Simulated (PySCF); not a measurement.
Magnetic shielding above rings: a mixed set.

NICS is the negative of the GIAO shielding at a point without a nucleus: at the ring centre (0) and 1 Å above and below it (1); zz is the component along the ring normal. Level: GIAO PBE0/pcSseg-1 (PySCF, non-relativistic, gas phase) on the GFN2-xTB geometries, one conformer each. Atom numbers follow the mapped SMILES.

Question: Order these rings by mean NICS(1)zz, lowest (most negative) first (ppm).
A. ring C2–C3–C4–C5–Si7 in `[F:1][C@@H:2]1[CH2:3][CH2:4][C@H:5]([F:6])[SiH2:7]1`
B. ring N4–C5–C6–C7–Si8 in `[CH3:1][CH2:2][CH2:3][N:4]1[CH2:5][CH2:6][CH2:7][SiH2:8]1`
C. ring C2–C3–C4–C5–C6–C7 in `[Cl:1][c:2]1[cH:3][cH:4][cH:5][c:6]2[c:7]1[CH2:8][CH2:9][O:10]2`
D. ring C2–C5–C6–C8–Si9 in `[CH3:1][C@:2]1([CH2:3][NH2:4])[CH:5]=[C:6]([Cl:7])[CH2:8][SiH2:9]1`
E. ring C1–C2–N3–N4–N8 in `[cH:1]1[cH:2][n:3][n:4]([CH:5]2[CH2:6][CH2:7]2)[n:8]1`
F. ring C4–C5–C6–C7–C9–C10 in `[CH3:1][C:2](=[O:3])[c:4]1[cH:5][cH:6][c:7]([Cl:8])[cH:9][cH:10]1`
G. ring C3–C4–N5–N6–N7–C8 in `[CH3:1][CH2:2][c:3]1[cH:4][n:5][n:6][n:7][cH:8]1`

Answer: E (-33.8), G (-28.4), F (-26.0), C (-24.3), B (-2.1), A (-1.0), D (0.3).

| SMILES | ring | NICS(0) | NICS(1) | NICS(1)zz | HOMA | rms pucker (Å) | ring atoms with four or more neighbours |
| --- | --- | --- | --- | --- | --- | --- | --- |
| c1cnn(C2CC2)n1 | 5-membered ring with 3 N; formal bonds all aromatic | -13.6 | -13.6 | -33.8 | 1.00 | 0.00 | 0 |
| CCc1cnnnc1 | 6-membered ring with 3 N; formal bonds all aromatic | -4.5 | -11.6 | -28.4 | 0.98 | 0.00 | 0 |
| CC(=O)c1ccc(Cl)cc1 | 6-membered carbocycle; formal bonds all aromatic | -8.6 | -10.9 | -26.0 | 0.99 | 0.00 | 0 |
| Clc1cccc2c1CCO2 | 6-membered carbocycle; formal bonds all aromatic | -9.4 | -10.4 | -24.3 | 0.99 | 0.00 | 0 |
| CCCN1CCC[SiH2]1 | 5-membered ring with N and Si; formal bonds all single | -6.4 | -3.2 | -2.1 | – | 0.17 | 4 |
| F[C@@H]1CC[C@H](F)[SiH2]1 | 5-membered ring with Si; formal bonds all single | -3.5 | -3.5 | -1.0 | – | 0.19 | 5 |
| C[C@]1(CN)C=C(Cl)C[SiH2]1 | 5-membered ring with Si; formal bonds 1 double, 4 single | -3.1 | -2.7 | 0.3 | – | 0.04 | 3 |

NICS(0) gives another order. The isotropic NICS(1) gives another order. HOMA uses Krygowski's 1993 parameters; it is left out where a ring has a four-coordinate atom, a triple bond, no multiple bond or a kind of bond without parameters. NICS(1) and NICS(1)zz are means over the two faces.

Cost: 7 timed runs behind this (PBE0/pcSseg-1 NMR shielding; inputs of 15 to 23 atoms) took 20 to 95 s of wall time each (median 44 s), on one thread of various Arm Neoverse processors (where recorded). Some hosts were shared with other jobs.
